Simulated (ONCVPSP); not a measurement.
Transferability test, ONCV potential for Lr

* Element: lawrencium (Lr)
* Generator: ONCVPSP 4.0.1
* Type: optimised norm-conserving Vanderbilt (ONCV)
* Functional: PBEsol
* Relativity: scalar-relativistic
* Frozen core: [Xe] 4f14 5d10
* Valence charge: 25
* Reference configuration: 5f14 6s2 6p6 7s1 (charge +2)
* Partial waves: 6s+7s: rc 1.80 bohr, ncon 4, nbas 8, qcut 5.3 1/bohr, 2 projectors; 6p: rc 2.40 bohr, ncon 4, nbas 7, qcut 6.6 1/bohr, 2 projectors, debl 0.8 Ha; d scattering state at 0.31 Ha: rc 2.45 bohr, ncon 5, nbas 9, qcut 3.7 1/bohr, 2 projectors, debl 1.1 Ha; 5f: rc 1.05 bohr, ncon 3, nbas 8, qcut 13.3 1/bohr, 2 projectors, debl 1.1 Ha
* Local potential: polynomial inside 0.80 bohr (lpopt 5, dvloc0 3 Ha)
* Core correction: Teter function, fcfact 4, rcfact 1.1

In the p channel the program set the typed energies aside and used -1.701, 0.050 Ha. In the d channel the program set the typed energies aside and used 0.050, 1.150 Ha.

Energies are relative to the spin-unpolarised reference configuration 5f14 6s2 6p6 7s1; without spin polarisation the order of configurations can differ from experiment. Not all tests gave a result: 1 of 4 tests not solved or not reliable.

```
valence configuration  charge  ΔE all-electron (eV)  error AE − PS (meV)
 5f14 6s2 6p6 7s2 7p1       0               -18.696                  +12
     5f14 6s2 6p6 7s2      +1               -14.843                 +9.0
     5f14 6s2 6p6 7s0      +3                21.789                  -13
```

Levels in the configuration 5f14 6s2 6p6 7s2 7p1:

```json
{"level": "5f", "all-electron (eV)": "-14.342", "pseudo (eV)": "-14.338"}
{"level": "6s", "all-electron (eV)": "-73.791", "pseudo (eV)": "-73.790"}
{"level": "6p", "all-electron (eV)": "-32.425", "pseudo (eV)": "-32.428"}
{"level": "7s", "all-electron (eV)": "-6.608", "pseudo (eV)": "-6.608"}
{"level": "7p", "all-electron (eV)": "-1.897", "pseudo (eV)": "-1.897"}
```

Note: ghosts flagged at negative energy: s at -555.3 eV, p at -290.0 eV, d at -21.5 eV (a further GHOST(-) flag falls on a real empty level of the atom); GHOST(+) flagged for s at 130.0 eV. A true bound ghost makes a file unfit for plane-wave use.

Cost: the ONCVPSP run behind this took 6.1 s of wall time on one thread (processor not recorded).
